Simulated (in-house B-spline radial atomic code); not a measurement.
Configurations of U VI (U5+), with energies counted from [Rn] 5f1. All numbers are computed (Dirac-Hartree-Fock, average of configuration; Fermi nucleus of rms radius 5.8571 fm) with a radial B-spline atomic code at the basis-set limit, not measured. Energies include first-order Breit, QED and recoil terms.

Occupations are held fixed; configurations that lie above the ionisation limit could autoionise.

```json
{"configuration": "[Rn] 8f1", "E - E(ref) (eV)": "48.298", "highest orbital": "8f7/2", "its <r> (bohr)": "8.929"}
{"configuration": "[Xe] 4f14 5d10 5f1 6s2 6p5 9s1", "E - E(ref) (eV)": "61.076", "highest orbital": "9s1/2", "its <r> (bohr)": "7.376"}
{"configuration": "[Xe] 4f14 5d10 5f1 6s2 6p5 7g1", "E - E(ref) (eV)": "67.533", "highest orbital": "7g7/2", "its <r> (bohr)": "10.08"}
{"configuration": "[Xe] 4f14 5d10 5f1 6s2 6p5 8g1", "E - E(ref) (eV)": "69.952", "highest orbital": "8g7/2", "its <r> (bohr)": "13.73"}
{"configuration": "[Xe] 4f14 5d9 5f1 6s2 6p6 7s1", "E - E(ref) (eV)": "120.44", "highest orbital": "7s1/2", "its <r> (bohr)": "2.858"}
{"configuration": "[Xe] 4f14 5d9 5f1 6s2 6p6 7p1", "E - E(ref) (eV)": "128.49", "highest orbital": "7p3/2", "its <r> (bohr)": "3.438"}
{"configuration": "[Xe] 4f14 5d9 5f1 6s2 6p6 9s1", "E - E(ref) (eV)": "148.04", "highest orbital": "9s1/2", "its <r> (bohr)": "7.328"}
{"configuration": "[Xe] 4f14 5d9 5f1 6s2 6p6 10g1", "E - E(ref) (eV)": "159.86", "highest orbital": "10g7/2", "its <r> (bohr)": "22.45"}
```

**Question.** Order these further configurations by energy, lowest first.
A. [Rn] 9g1
B. [Rn] 10g1
C. [Rn] 10d1
D. [Xe] 4f14 5d10 5f1 6s2 6p5 7s1
E. [Xe] 4f14 5d9 5f1 6s2 6p6 8g1

**Answer.** D (33.942 eV), C (51.665 eV), A (54.489 eV), B (55.682 eV), E (157 eV).

**Question.** How far above the reference does [Xe] 4f14 5d10 5f1 6s2 6p5 10g1 lie?

**Answer.** 72.806 eV; its least bound orbital is 10g7/2 with <r> = 22.56 bohr.

**Question.** How far above the reference does [Xe] 4f14 5d10 5f1 6s2 6p5 7d1 lie?

**Answer.** 51.381 eV; its least bound orbital is 7d5/2 with <r> = 4.322 bohr.

**Question.** How far above the reference does [Rn] 10p1 lie?

**Answer.** 49.976 eV; its least bound orbital is 10p3/2 with <r> = 11.45 bohr.

Time and hardware: 17 timed runs behind this needed 1.4 to 4.7 s of wall time each (median 2.1 s), on one thread (processor not recorded).
